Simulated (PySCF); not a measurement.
B(Cl)(OH)2(NH3) (BClH5NO2), SMILES N.OB(O)Cl (of its parts, which are bonded in the computed structure), neutral, multiplicity 1. Atoms are numbered in the order given.

```xyz
10

B     -0.1465    -0.4011     0.0477
Cl    -0.0487     1.5159     0.2237
O      0.1024    -1.0352     1.2812
H      0.3146    -0.3895     1.9634
O     -1.2210    -0.8823    -0.7175
H     -1.9896    -1.0241    -0.1537
N      1.1398    -0.6830    -0.9706
H      1.2892    -1.6925    -1.0526
H      1.9884    -0.2366    -0.6185
H      0.9274    -0.3012    -1.8952
```
Charge 0, spin multiplicity 1.

Geometry optimised at B3LYP-D3(BJ)/def2-SVP. The structure was generated by enumeration; whether it is a known compound was not checked. The values are those of a single conformer.

Level of theory: PBE/def2-TZVP run with PySCF.

Atomic charges (e):

| atom | meta-Löwdin | IAO |
|---|---|---|
| B1 | 0.34 | 0.40 |
| Cl2 | -0.33 | -0.33 |
| O3 | -0.59 | ? |
| H4 | 0.34 | ? |
| O5 | -0.58 | ? |
| H6 | 0.35 | ? |
| N7 | -0.34 | -0.47 |
| H8 | 0.27 | ? |
| H9 | 0.27 | ? |
| H10 | 0.27 | ? |

Fill in the missing entries. (The exact figures need the calculation; the answer reports its results.)


- O3, IAO: -0.63
- H4, IAO: 0.36
- O5, IAO: -0.62
- H6, IAO: 0.37
- H8, IAO: 0.30
- H9, IAO: 0.31
- H10, IAO: 0.31

Computed Mayer and Wiberg (Löwdin basis) orders of the bonds:
```json
[
 {"bond": "B1–Cl2", "Mayer": "1.02", "Wiberg": "1.69"},
 {"bond": "B1–O3", "Mayer": "1.31", "Wiberg": "1.87"},
 {"bond": "O3–H4", "Mayer": "0.87", "Wiberg": "0.96"},
 {"bond": "B1–O5", "Mayer": "1.28", "Wiberg": "1.88"},
 {"bond": "O5–H6", "Mayer": "0.89", "Wiberg": "0.96"},
 {"bond": "B1–N7", "Mayer": "0.62", "Wiberg": "1.03"},
 {"bond": "N7–H8", "Mayer": "0.90", "Wiberg": "0.90"},
 {"bond": "N7–H9", "Mayer": "0.91", "Wiberg": "0.91"},
 {"bond": "N7–H10", "Mayer": "0.90", "Wiberg": "0.90"}
]
```
